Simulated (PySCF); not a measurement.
# Substituent effects on chemical shifts

Parent skeleton `[CH3:1][C:2]1([F:3])[CH:4]=[CH:5][CH:6]=[CH:7]1`; one hydrogen on atom 4 is replaced by X. Hydrogens on one atom are averaged.

[PySCF 2.14.0 with density-fitted response routines: shielding tensors at PBE0/pcSseg-1 (GIAO); structure optimised with GFN2-xTB; a single conformation; fast rotation and ring inversion assumed for equivalent nuclei; no relativistic terms; isolated molecule]

References, each an isolated molecule treated in the same way: ¹³C (σ = 186.93 ppm), ¹H (σ = 31.72 ppm) vs TMS; ¹⁹F (σ = 170.95 ppm) against CFCl3.

Parent (X = H): C1 23.7, C2 105.9, F3 -227.6, C4 150.3, C5 138.3, C6 138.3, C7 150.3, H(C1) 1.58, H(C5) 6.31 ppm. Effects are Δδ = δ(X) − δ(H), positive for deshielding.

(1) Order these by the shift of F3, most shielded first.
A. X = CH2SiH3
B. X = propynyl
C. X = cPr
D. X = CHF2
E. X = CH2OCH3

(2) Order these by the shift of C5, most shielded first.
A. X = allyl
B. X = propynyl
C. X = iPr
D. X = CHF2
E. X = cPr

Answers

(1) D (+0.4 ppm), C (+2.5 ppm), E (+4.5 ppm), B (+10.9 ppm), A (+12.7 ppm).

(2) E (-15.9 ppm), C (-9.8 ppm), A (-6.8 ppm), D (+0.8 ppm), B (+4.3 ppm).

Unscaled 19F shifts against computed CFCl3 carry errors that often reach 10 to 50 ppm.

Run times: 9 timed runs behind this (PBE0/pcSseg-1 NMR shielding; inputs of 14 to 23 atoms) took 19 to 51 s of wall time each (median 35 s), on one thread of Arm Neoverse V1 or Arm Neoverse V2. The hosts were shared with other jobs, which can slow a run.
